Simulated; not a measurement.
Ideal-gas functions of `N=CNBCl` at 600 K and 1 bar, from a frequency run at PBE0-D4/def2-TZVP.

Molar mass 90.32 g/mol, point group Cs (symmetry number 1), electronic degeneracy 1, moments of inertia 64.157, 185.991, 250.148 u Å². Harmonic wavenumbers (cm⁻¹, unscaled): 82, 166, 281, 372, 652, 718, 817, 827, 874, 964, 1076, 1150, 1219, 1321, 1437, 1523, 1760, 2648, 3052, 3540, 3632.

Use S(trans) = R[1.5 ln M + 2.5 ln T − 1.1517]; rotational temperatures θ = 24.2544 K / I; S(rot) = R[ln(√π/σ · √(T³/θAθBθC)) + 1.5]; for each mode x = 1.438777 ν̃/T, S = R[x/(eˣ − 1) − ln(1 − e⁻ˣ)] and H = RT x/(eˣ − 1); 1 cm⁻¹ = 0.0119627 kJ/mol; R = 8.31446 J/(mol·K).

Task: By hand: the entropy, in J/(mol·K).

Result: Translation 179.6. Rotation: θ = 0.378, 0.1304, 0.097 K, giving 119.2. Vibration, mode by mode: 21.85, 16.03, 11.75, 9.53, 5.40, 4.75, 3.94, 3.86, 3.53, 2.98, 2.41, 2.10, 1.84, 1.52, 1.21, 1.03, 0.65, 0.11, 0.05, 0.02, 0.01, in all 94.6. Electronic 0.0. Sum 393.4 J/(mol·K).

Task: By hand: H − E and G − E in kJ/mol, counted from the electronic energy.

Result: Zero-point energy ½ × 28111 × 0.0119627 = 168.1; thermal vibration 30.0; translation, rotation and pV give 4 RT = 20.0. H − E = 218.1 kJ/mol, and G − E = 218.1 − 600 × 393.4/1000 = -17.9 kJ/mol.

Vibration gives 24 % of the entropy, 21.9 J/(mol·K) of it from the mode under 150 cm⁻¹: soft modes count most, and the harmonic formula is weakest for them. The sum counts one conformer and one mirror image; others add a mixing term.

Wall-clock times of runs on this molecule (9 atoms): PBE0-D4/def2-TZVP relaxation, 34 s; PBE0-D4/def2-TZVP vibrational analysis, 3 min. They ran on 2 threads of Arm Neoverse V1. The hosts were shared, so the times are rough. The program was a development build.
